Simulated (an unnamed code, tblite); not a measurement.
Removing and adding an electron: InCp* (C10H15In). Charge 0, multiplicity 1. Geometry: PBE-D4/def2-SVP. The unnamed code, gas phase; energy differences of separate SCF runs; the oxidised species was run as a doublet alone; the reduced species was run as a doublet alone.

```xyz
26

In   -1.9023   -0.6196    1.4252
C     0.9488    1.7516    1.8561
C     0.3690    0.7695    0.8789
C     0.7336   -0.6190    0.7622
C     1.7584   -1.3302    1.5986
C     0.0512   -1.1633   -0.3835
C     0.2399   -2.5415   -0.9499
C    -0.7348   -0.1108   -0.9750
C    -1.5031   -0.2069   -2.2620
C    -0.5379    1.0839   -0.1949
C    -1.0651    2.4505   -0.5267
H     1.8757    2.2223    1.4577
H     1.2232    1.2718    2.8170
H     0.2457    2.5773    2.0855
H     1.5816   -2.4238    1.6331
H     1.7732   -0.9631    2.6446
H     2.7852   -1.1839    1.1944
H    -0.6646   -2.9027   -1.4794
H     1.0736   -2.5678   -1.6870
H     0.4841   -3.2854   -0.1653
H    -1.9206   -1.2209   -2.4244
H    -0.8559    0.0166   -3.1397
H    -2.3481    0.5096   -2.2980
H    -2.0281    2.4043   -1.0734
H    -0.3557    3.0135   -1.1740
H    -1.2270    3.0680    0.3797
```

In the def2 sets In takes a core potential; there is no spin–orbit coupling. The xTB rows come from tblite. HSE06 is defined as in plane-wave codes, on full-range PBE exchange. Single mean-field runs in def2-TZVP are fitted with def2-universal-jkfit. HOMO above LUMO, or a gap near zero within one spin, warns that the state may not be the lowest or that an electron is smeared out.

```json
{"level": "GFN1-xTB", "−HOMO (eV)": "9.44", "vertical IE (eV)": "11.85", "−LUMO (eV)": "4.47", "vertical EA (eV)": "2.44", "HOMO–LUMO gap (eV)": "4.97", "IE − EA (eV)": "9.41", "remarks": "–"}
{"level": "GFN2-xTB", "−HOMO (eV)": "8.54", "vertical IE (eV)": "11.04", "−LUMO (eV)": "4.44", "vertical EA (eV)": "1.73", "HOMO–LUMO gap (eV)": "4.10", "IE − EA (eV)": "9.31", "remarks": "–"}
{"level": "PBE-D4/def2-TZVP", "−HOMO (eV)": "4.63", "vertical IE (eV)": "6.98", "−LUMO (eV)": "1.36", "vertical EA (eV)": "-0.33", "HOMO–LUMO gap (eV)": "3.27", "IE − EA (eV)": "7.30", "remarks": "HOMO above zero (-1 doublet), gap within one spin near zero (+1 doublet)"}
{"level": "PBE0-D4/def2-TZVP", "−HOMO (eV)": "5.52", "vertical IE (eV)": "7.00", "−LUMO (eV)": "0.75", "vertical EA (eV)": "-0.37", "HOMO–LUMO gap (eV)": "4.77", "IE − EA (eV)": "7.37", "remarks": "HOMO above zero (-1 doublet)"}
{"level": "HSE06-D4/def2-TZVP", "−HOMO (eV)": "5.14", "vertical IE (eV)": "7.00", "−LUMO (eV)": "1.09", "vertical EA (eV)": "-0.37", "HOMO–LUMO gap (eV)": "4.05", "IE − EA (eV)": "7.36", "remarks": "HOMO above zero (-1 doublet)"}
```

Relaxing the oxidised species (PBE-D4/def2-SVP) changes its energy by -0.29 eV at PBE-D4/def2-TZVP, so the adiabatic ionisation energy to this nearest minimum is 6.69 eV. At PBE0-D4/def2-TZVP it is 6.72 eV.     A HOMO above zero means that the electron is unbound at that level or that self-interaction error raises the level; the energy of removing that electron tells which. Raw xTB energy differences between charge states are shifted by several eV; the methods need an empirical correction for them. Sets without diffuse functions give affinities that are too small. A negative affinity means that the extra electron isn't bound; its size then hangs on the basis.

Timing (inputs of 26 atoms, on AMD EPYC 7R13), for example: PBE-D4/def2-TZVP single point in the unnamed code (4 runs), 2.6 to 4.9 s each on one NVIDIA H100 GPU, with 2 threads; PBE0-D4/def2-TZVP single point in the unnamed code (3 runs), 2.8 to 8.5 s each on one NVIDIA H100 GPU, with 2 threads. Each time covers all that its run computed. The hosts and some GPUs were shared, so the times are rough. The unnamed code was a development build.
